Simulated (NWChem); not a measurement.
|  | SMILES | formula | geometry optimised at |
|---|---|---|---|
| A | [F][Ge]([NH2])([NH2])[F] | GeN2H4F2 | PBE-D3(BJ)/def2-SVP |
| B | [CH3][Nb](=[NH])([F])[F] | CH4F2NNb | PBE-D3(BJ)/def2-SVP |
| C | ClC(Cl)(Cl)Br | CBrCl3 | PBE0/def2-SVP |
| D | [Rb][I] | RbI | PBE0/def2-SVP |

Rank by dipole moment, lowest first, as NWChem gives it at r2SCAN/def2-SVP; def2 core potentials past Kr. Flexible species stand in one conformer each, which need not be the lowest.

C (0.02 D), B (1.33 D), A (2.21 D), D (11.99 D)
